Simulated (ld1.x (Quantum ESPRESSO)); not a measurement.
## Transferability test, RRKJ potential for Mn

manganese (Mn), norm-conserving RRKJ (Kleinman–Bylander form), made with ld1.x (Quantum ESPRESSO) 7.5 (revPBE, fully relativistic). Core [Ne], reference 3s2 3p6 3d5 4s2 4p0. Waves: 3s (bound): rc 1.30 bohr; 3p (bound): rc 0.95 bohr; 4f channel at 0.3 Ry: rc 1.30 bohr; 3d (bound): rc 1.65 bohr. Local part: the d channel. Core correction: none. rho0 = 0.02.

Open shells are filled in proportion to 2j + 1 (rel_dist='average').

Occupied shells without a wave of their own: 4s. They enter only through the test configuration that unscreens the potential.

Energies are relative to the spin-unpolarised reference configuration 3s2 3p6 3d5 4s2 4p0; without spin polarisation the order of configurations can differ from experiment. The d channel is local and has no spin–orbit splitting in the pseudo-atom.

| valence configuration | charge | ΔE all-electron (eV) | error AE − PS (meV) |
| --- | --- | --- | --- |
| 3s2 3p6 3d5 4s1 4p0 | +1 | 8.330 | +460 |
| 3s2 3p6 3d5 4s0 4p0 | +2 | 23.771 | +1156 |
| 3s2 3p6 3d4 4s0 4p0 | +3 | 56.184 | +1583 |
| 3s2 3p5 3d5 4s2 4p0 | +1 | 61.985 | -93 |
| 3s2 3p6 3d5.5 4s1.5 4p0 | 0 | -0.484 | +155 |
| 3s2 3p6 3d4 4s2 4p0 | +1 | 13.128 | +55 |
| 3s2 3p6 3d5 4s0 4p1 | +1 | 13.034 | +706 |

Levels in the configuration 3s2 3p6 3d4 4s2 4p0:

```tsv
level	all-electron (eV)	pseudo (eV)
3s j=1/2	-100.450	-100.400
3p j=1/2	-69.777	-69.741
3p j=3/2	-68.477	-68.443
3d j=3/2	-20.241	-20.022
3d j=5/2	-20.106	-20.022
4s j=1/2	-13.485	-12.926
```

The 4s level has no wave, so the channel is fitted at the deeper level alone: the likely source of the large errors.

The potential misses its own reference levels by up to 0.3 eV.

The run behind this needed 1.7 s (wall time) on one thread (processor not recorded).
